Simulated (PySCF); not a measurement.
C2HCl2, SMILES [C](=CCl)Cl (connectivity only; charge and spin as stated), charge +1, multiplicity 1.

The structure is a stationary point at PBE0-D3(BJ)/def2-SVP. The spin state was assumed, not searched. The isomer is the one that the SMILES or the coordinates give; other isomers of the formula were not compared.

Two levels are set side by side: TDDFT-PBE/def2-SVPD (PySCF) and TDDFT-B3LYP/def2-SVPD (PySCF). Vertical, same geometry. The lowest singlet is HOMO→LUMO 100 % with PBE and HOMO→LUMO 99 % with the other functional; states are paired by order. Differences are taken from unrounded values.

```tsv
quantity	TDDFT-PBE
lowest singlet excitation (eV)	1.43
lowest triplet excitation (TDA) (eV)	0.96
first bright state (f over 0.05) (eV)	6.75
its oscillator strength	0.06
```

Question: These are the TDDFT-PBE values. What does TDDFT-B3LYP give? (An estimate is asked for; the answer gives what the named calculation found.)

Answer: 
| quantity | TDDFT-B3LYP | TDDFT-PBE minus TDDFT-B3LYP |
|---|---|---|
| lowest singlet excitation (eV) | 1.62 | -0.19 |
| lowest triplet excitation (TDA) (eV) | 1.15 | -0.19 |
| first bright state (f over 0.05) (eV) | 7.25 | -0.50 |
| its oscillator strength | 0.49 | -0.43 |

A lower first singlet is the usual sign of a functional without exact exchange. Differences between two approximate levels are no errors against the true value.

Rough cost on one machine, each run with all the roots and properties that it gave: TDDFT-B3LYP against TDDFT-PBE about 2 times.
